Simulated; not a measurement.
Computed with an electronic-structure code on PBE0-D4/def2-TZVP structures; ΔE is electronic, products minus reactants. CBS: MP2 limit from def2 TZ/QZ plus the TZ coupled-cluster correction, frozen cores. This one scheme is used for every species. Functionals use def2-TZVPP. B3LYP here is the variant with VWN-RPA as its local correlation; programs differ in this. For Ga outer-core shells are correlated without core-valence functions, which leaves a few kJ/mol of doubt a bond. Scalar relativity is left out up to krypton. Each species was taken in one conformer, which may not be the lowest.

Reaction (ligand exchange at a Ga–C bond): `C[CH](C)[Ga]([OH])[OH]` + NH₃ → `[NH2][Ga]([OH])[OH]` + propane

CCSD(T)/CBS gives -46.5 kJ/mol.

(1) Another level gave -47.1 kJ/mol. Which?
A. HF/def2-TZVPP
B. B2PLYP/def2-TZVPP
C. B3LYP-D4/def2-TZVPP
D. PBE-D4/def2-TZVPP

Largest T1 diagnostic among the species: 0.013.

Answers

(1) C. B3LYP-D4 -47.1, B2PLYP -55.0, HF/def2-TZVPP -75.2, PBE-D4 -39.7 kJ/mol.

From PBE to PBE0 (25 % exact exchange), in def2-TZVPP and without D4, ΔE moves by −6.0 kJ/mol. In def2-TZVPP, CCSD(T) changes the Hartree–Fock value by +25.1 kJ/mol (the triples alone add +3.8 kJ/mol) and MP2 changes it by +25.4 kJ/mol.

CCSD(T)/CBS has its own doubt, a few kJ/mol and more with outer-core shells, so smaller differences from it don't rank the levels.

Wall times of runs on species here (4 to 15 atoms): PBE0-D4/def2-TZVPP single point (4 runs), 0.46 to 2.3 s each on 2 to 4 threads, plus one NVIDIA H100 GPU for one of the runs; PBE0-D4/def2-TZVP vibrational analysis (3 runs), 7.5 s to 1.7 min each on 2 to 4 threads. The processor was AMD EPYC 7R13 (where recorded). Some hosts and some GPUs were shared, and the program was a development build.
